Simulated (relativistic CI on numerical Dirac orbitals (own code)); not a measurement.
# Level scheme of Fr68+

Method of calculation: Dirac-Coulomb-Breit CI, orbitals from a KLI potential per configuration, a model potential for QED, unscaled Slater integrals (own radial code, finite nucleus).

CI space (outside the closed core [Ne]): 3s²3p⁶3d, 3s²3p⁵3d², 3s3p⁶3d², 3s²3p⁶4s, 3s²3p⁶4p, 3s²3p⁶4d, 3s²3p⁵3d4s, 3s²3p⁶4f, 3s²3p⁵3d4p, 3s²3p⁵3d4d, 3s²3p⁵3d4f, 3s3p⁶3d4s, 3p⁶3d²4p, 3s3p⁶3d4p, 3s²3p⁶5s, 3s3p⁶3d4d, 3s²3p⁶5p, 3s²3p⁶5d, 3s3p⁶3d4f, 3s²3p⁶5f, 3s²3p⁶5g, 3p⁶3d³, 3p⁵3d⁴, 3p⁵3d³4s, 3p⁶3d²4s, 3p⁵3d²4s², 3p⁶3d²4d, 3p⁵3d³4d, 3p⁵3d²4s4d. Double excitations out of closed p, d and f shells are left out; levels of such configurations are missing from the list, as are those of other unlisted configurations, and high levels can miss mixing partners. These lack a partner that the ground configuration has and come out too high: 3s²3p⁵3d4p, 3s²3p⁵3d4f.

The lowest level is 3s²3p⁶3d ²D3/2, with 100 % of that term; Hund's rules for 3s²3p⁶3d give ²D with J = 3/2, in agreement.

```tsv
No.	Configuration	Term	J	E (eV)	%	Next component (%)	jj configuration (%)
1	3s²3p⁶3d	²D	3/2	0.00	100		3d3/2 (100)
2	3s²3p⁶3d	²D	5/2	164.60	100		3d5/2 (100)
3	3s²3p⁵3d²	⁴D°	3/2	314.38	35	27 ⁴F°	3p3/2^3 3d3/2^2 (100)
4	3s²3p⁵3d²	⁴D°	1/2	319.04	78	20 ²P°	3p3/2^3 3d3/2^2 (97)
5	3s²3p⁵3d²	⁴F°	5/2	323.15	32	24 ²D°	3p3/2^3 3d3/2^2 (99)
6	3s²3p⁵3d²	²G°	7/2	325.06	36	28 ⁴G°	3p3/2^3 3d3/2^2 (100)
7	3s²3p⁵3d²	²P°	3/2	355.57	35	20 ⁴P°	3p3/2^3 3d3/2^2 (99)
8	3s²3p⁵3d²	⁴D°	5/2	471.20	49	22 ²F°	3p3/2^3 3d3/2 3d5/2 (100)
9	3s²3p⁵3d²	⁴G°	9/2	475.88	70	20 ²G°	3p3/2^3 3d3/2 3d5/2 (100)
10	3s²3p⁵3d²	⁴F°	7/2	480.67	48	26 ⁴D°	3p3/2^3 3d3/2 3d5/2 (99)
11	3s²3p⁵3d²	⁴D°	3/2	486.16	48	33 ²D°	3p3/2^3 3d3/2 3d5/2 (98)
12	3s²3p⁵3d²	⁴P°	5/2	488.08	41	30 ²F°	3p3/2^3 3d3/2 3d5/2 (99)
13	3s²3p⁵3d²	²H°	11/2	489.19	74	26 ⁴G°	3p3/2^3 3d3/2 3d5/2 (99)
14	3s²3p⁵3d²	²G°	7/2	491.41	42	30 ²F°	3p3/2^3 3d3/2 3d5/2 (100)
15	3s²3p⁵3d²	²S°	1/2	500.38	35	30 ⁴P°	3p3/2^3 3d3/2 3d5/2 (100)
16	3s²3p⁵3d²	²F°	7/2	505.54	36	32 ²G°	3p3/2^3 3d3/2 3d5/2 (99)
17	3s²3p⁵3d²	⁴D°	5/2	507.76	49	39 ²D°	3p3/2^3 3d3/2 3d5/2 (100)
18	3s²3p⁵3d²	²G°	9/2	511.43	64	20 ²H°	3p3/2^3 3d3/2 3d5/2 (99)
19	3s²3p⁵3d²	⁴S°	3/2	512.53	37	29 ²D°	3p3/2^3 3d3/2 3d5/2 (99)
20	3s²3p⁵3d²	²D°	3/2	535.59	46	24 ⁴F°	3p3/2^3 3d3/2 3d5/2 (98)
21	3s²3p⁵3d²	²F°	5/2	543.34	81	11 ²D°	3p3/2^3 3d3/2 3d5/2 (98)
22	3s²3p⁵3d²	²P°	1/2	550.88	74	20 ⁴D°	3p3/2^3 3d3/2 3d5/2 (97)
23	3s²3p⁵3d²	⁴G°	11/2	639.65	74	26 ²H°	3p3/2^3 3d5/2^2 (99)
24	3s²3p⁵3d²	²D°	5/2	650.31	53	19 ²F°	3p3/2^3 3d5/2^2 (100)
25	3s²3p⁵3d²	⁴F°	9/2	653.15	50	42 ²G°	3p3/2^3 3d5/2^2 (99)
26	3s²3p⁵3d²	²F°	7/2	657.69	51	41 ⁴D°	3p3/2^3 3d5/2^2 (99)
27	3s²3p⁵3d²	²P°	1/2	667.12	59	26 ²S°	3p3/2^3 3d5/2^2 (100)
28	3s²3p⁵3d²	²F°	7/2	685.33	46	31 ⁴D°	3p3/2^3 3d5/2^2 (98)
29	3s²3p⁵3d²	²P°	3/2	696.69	52	27 ²D°	3p3/2^3 3d5/2^2 (100)
30	3s²3p⁵3d²	²D°	5/2	709.40	57	14 ²F°	3p3/2^3 3d5/2^2 (98)
31	3s²3p⁵3d²	²P°	3/2	711.78	60	13 ²D°	3p3/2^3 3d5/2^2 (98)
32	3s²3p⁵3d²	⁴G°	5/2	1077.79	48	40 ²F°	3p1/2 3p3/2^4 3d3/2^2 (100)
33	3s²3p⁵3d²	²P°	1/2	1131.90	53	34 ⁴D°	3p1/2 3p3/2^4 3d3/2^2 (99)
34	3s²3p⁵3d²	²D°	3/2	1135.39	52	27 ⁴F°	3p1/2 3p3/2^4 3d3/2^2 (99)
35	3s²3p⁵3d²	⁴G°	7/2	1233.39	49	22 ²G°	3p1/2 3p3/2^4 3d3/2 3d5/2 (100)
36	3s²3p⁵3d²	²D°	5/2	1236.49	26	23 ⁴F°	3p1/2 3p3/2^4 3d3/2 3d5/2 (100)
37	3s²3p⁵3d²	⁴D°	3/2	1244.08	40	26 ²D°	3p1/2 3p3/2^4 3d3/2 3d5/2 (100)
38	3s²3p⁵3d²	⁴P°	1/2	1247.86	48	28 ⁴D°	3p1/2 3p3/2^4 3d3/2 3d5/2 (100)
39	3s²3p⁵3d²	²H°	9/2	1250.59	54	32 ²G°	3p1/2 3p3/2^4 3d3/2 3d5/2 (100)
40	3s²3p⁵3d²	²D°	5/2	1284.41	36	24 ⁴D°	3p1/2 3p3/2^4 3d3/2 3d5/2 (99)
41	3s²3p⁵3d²	²F°	7/2	1288.40	54	27 ²G°	3p1/2 3p3/2^4 3d3/2 3d5/2 (99)
42	3s²3p⁵3d²	²P°	3/2	1296.51	42	21 ⁴D°	3p1/2 3p3/2^4 3d3/2 3d5/2 (99)
43	3s3p⁶3d²	⁴F	3/2	1363.43	74	23 ²D	3s 3d3/2^2 (99)
44	3s3p⁶3d²	⁴F	5/2	1375.60	39	30 ²F	3s 3d3/2^2 (99)
45	3s²3p⁵3d²	⁴D°	7/2	1400.22	38	29 ²F°	3p1/2 3p3/2^4 3d5/2^2 (99)
46	3s3p⁶3d²	⁴P	1/2	1401.64	51	33 ²S	3s 3d3/2^2 (99)
47	3s²3p⁵3d²	²G°	9/2	1409.29	41	22 ⁴G°	3p1/2 3p3/2^4 3d5/2^2 (100)
48	3s²3p⁵3d²	²P°	3/2	1413.86	30	27 ²D°	3p1/2 3p3/2^4 3d5/2^2 (100)
49	3s²3p⁵3d²	²F°	5/2	1419.11	39	32 ²D°	3p1/2 3p3/2^4 3d5/2^2 (100)
50	3s²3p⁵3d²	²P°	1/2	1447.74	74	19 ⁴D°	3p1/2 3p3/2^4 3d5/2^2 (100)
51	3s3p⁶3d²	⁴F	7/2	1523.98	86	10 ²F	3s 3d3/2 3d5/2 (99)
52	3s3p⁶3d²	⁴F	5/2	1528.92	53	24 ⁴P	3s 3d3/2 3d5/2 (99)
53	3s3p⁶3d²	⁴P	3/2	1537.37	84	9 ²D	3s 3d3/2 3d5/2 (100)
54	3s3p⁶3d²	²G	9/2	1544.35	71	29 ⁴F	3s 3d3/2 3d5/2 (99)
55	3s3p⁶3d²	²F	5/2	1548.39	57	29 ⁴P	3s 3d3/2 3d5/2 (99)
56	3s3p⁶3d²	²G	7/2	1555.29	75	25 ²F	3s 3d3/2 3d5/2 (100)
57	3s3p⁶3d²	²P	3/2	1558.05	50	26 ²D	3s 3d3/2 3d5/2 (98)
58	3s3p⁶3d²	²P	1/2	1565.43	70	29 ⁴P	3s 3d3/2 3d5/2 (99)
59	3s3p⁶3d²	⁴F	9/2	1690.18	71	29 ²G	3s 3d5/2^2 (99)
60	3s3p⁶3d²	²D	5/2	1706.78	50	42 ⁴P	3s 3d5/2^2 (100)
61	3s3p⁶3d²	²F	7/2	1715.03	65	21 ²G	3s 3d5/2^2 (99)
62	3s3p⁶3d²	²P	3/2	1722.00	47	42 ²D	3s 3d5/2^2 (99)
63	3s3p⁶3d²	²S	1/2	1743.48	65	20 ⁴P	3s 3d5/2^2 (99)
64	3p⁶3d³	²D	3/2	2768.36	42	40 ⁴F	3d3/2^3 (100)
65	3p⁶3d³	⁴F	5/2	2919.49	79	19 ²D	3d3/2^2 3d5/2 (100)
66	3p⁶3d³	⁴P	3/2	2927.55	38	34 ⁴F	3d3/2^2 3d5/2 (100)
67	3p⁶3d³	²H	9/2	2930.74	49	41 ²G	3d3/2^2 3d5/2 (100)
68	3p⁶3d³	²G	7/2	2932.35	51	26 ⁴F	3d3/2^2 3d5/2 (99)
69	3p⁶3d³	⁴P	1/2	2934.81	56	44 ²P	3d3/2^2 3d5/2 (100)
70	3p⁶3d³	²D	5/2	2966.28	51	25 ²F	3d3/2^2 3d5/2 (99)
```

Energies count from the lowest computed level; ° marks odd parity. Filled j subshells are mostly left out of the jj labels.

The mean weight of the leading LS term, summed over parents, in these 70 levels is 54 %, and that of the leading jj configuration (from the same eigenvectors) 99 %, so jj coupling describes them better and the LS labels are nominal.

At this charge energies of transitions that change n are usually good to better than 1 %, and those within a shell (Δn = 0) to a few per cent.

LS names give the leading component of a level, which can be under half, so a name can repeat, a term be missing and a line seem to break the LS rules.

Time and hardware: the run behind this took 3.5 s of wall time on one thread of Intel Xeon Platinum 8375C (Ice Lake). The host was shared, so the time is rough.
